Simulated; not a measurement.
Problem. The mean radii <r> (bohr) of the occupied orbitals of an atom or ion are listed with their occupations. Calculated with a radial shooting solver on a logarithmic mesh with Libxc functionals: Dirac Kohn-Sham, PBE, spin-unpolarised, spherical densities, finite nucleus; Fermi nuclear charge, rms radius of each element as measured or else 0.836 A^(1/3) + 0.57 fm.

| orbital | occ. | <r> |
|---|---|---|
| 1s1/2 | 2 | 0.01457 |
| 2s1/2 | 2 | 0.06046 |
| 2p1/2 | 2 | 0.04921 |
| 2p3/2 | 4 | 0.05890 |
| 3s1/2 | 2 | 0.1572 |
| 3p1/2 | 2 | 0.1480 |
| 3p3/2 | 4 | 0.1655 |
| 3d3/2 | 4 | 0.1431 |
| 3d5/2 | 6 | 0.1484 |
| 4s1/2 | 2 | 0.3438 |
| 4p1/2 | 2 | 0.3429 |
| 4p3/2 | 4 | 0.3785 |
| 4d3/2 | 4 | 0.3778 |
| 4d5/2 | 6 | 0.3888 |
| 4f5/2 | 6 | 0.3849 |
| 4f7/2 | 8 | 0.3906 |
| 5s1/2 | 2 | 0.7323 |
| 5p1/2 | 2 | 0.7676 |
| 5p3/2 | 4 | 0.8482 |
| 5d3/2 | 4 | 0.9742 |
| 5d5/2 | 6 | 1.004 |
| 6s1/2 | 2 | 1.625 |
| 6p1/2 | 1.33333 | 1.804 |
| 6p3/2 | 2.66667 | 1.992 |

Name the element and its charge. Open shells, if any, are shared by 2j + 1.

Solution. Z = 88, radium, charge +4: Ra4+ in [Hg] 6p4. The 1s radius gives Z: for a bare nucleus <r> = (2 gamma + 1)/(2Z) with gamma = sqrt(1 - (Z/c)^2), 0.01439 bohr for Z = 88, and screening makes it slightly larger (0.01457 here). The occupations add up to 84, and the charge is Z minus that.

Cost: the calculation behind this took 0.14 s (wall time) on one thread (processor not recorded).
